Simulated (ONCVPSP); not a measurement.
# C (Z = 6): ONCV pseudisation with PBE, scalar-relativistic reference atom.

carbon, optimised norm-conserving Vanderbilt (ONCV), made with ONCVPSP 4.0.1 (PBE, scalar-relativistic). Core [He], reference 2s2 (charge +2). Waves: 2s: rc 0.80 bohr, ncon 5, nbas 7, qcut 8.3 1/bohr, local; p scattering state at 0.03 Ha: rc 0.80 bohr, ncon 4, nbas 8, qcut 11.6 1/bohr, 1 projector. Local part: the s channel. Core correction: Teter function, fcfact 5.5, rcfact 1.4.

All-electron outer shells of the reference configuration (PBE, scalar-relativistic, ld1.x):

```tsv
shell	level (eV)	outermost node (bohr)	outermost maximum (bohr)
1s	-308.54	–	0.17
2s	-40.38	0.37	1.13
```

(1) Does this generation succeed?

## Answers

(1) No. ONCVPSP 4.0.1 stopped with "optimize: ERROR ps0norm > uunorm, code will stop": the continuity conditions at rc already need more norm inside rc than the all-electron wave has, so norm conservation cannot be met. It happened in the s channel.

The ONCVPSP run behind this lasted 0.13 s of wall time on one thread (processor not recorded).
